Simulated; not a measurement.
Results of a calculation; reference values are marked as such.
All-electron atom: Mt XCIV in [Ne] 3s2 3p4 (the NIST ground configuration). Level of theory: scalar-relativistic Kohn-Sham, r2SCAN, spin-polarised, spherical densities, finite nucleus; open shells are filled with parallel spins first (spin-orbit coupling, left out, can overturn this in heavy ions); meta-GGA in the generalised Kohn-Sham scheme; Fermi nuclear charge, rms radius 6.02 fm (estimated from 0.836 A^(1/3) + 0.57 fm) (a radial shooting solver on a logarithmic mesh with Libxc functionals). Some entries of the table are withheld. Estimate them.

orbital,occ.,eigenvalue (eV),<1/r> (bohr^-1),<r^2> (bohr^2)
1s up,1,-188342.9,174.6,0.0001547
1s down,1,-188323.5,174.6,0.0001547
2s up,1,(1),41.58,0.002222
2s down,1,(2),41.57,0.002222
2p up,3,-36880.13,30.50,0.002228
2p down,3,-36865.47,30.50,0.002228
3s up,1,-17862.16,15.78,0.01320
3s down,1,-17816.16,15.78,0.01321
3p up,3,(3),12.76,0.01486
3p down,1,(4),12.75,0.01487

Answer. 
(1) 2s up eigenvalue (eV): -45296.99
(2) 2s down eigenvalue (eV): -45288.42
(3) 3p up eigenvalue (eV): -15475.91
(4) 3p down eigenvalue (eV): -15430.32

Time and hardware: the run behind this took 0.09 s on one thread (processor not recorded).
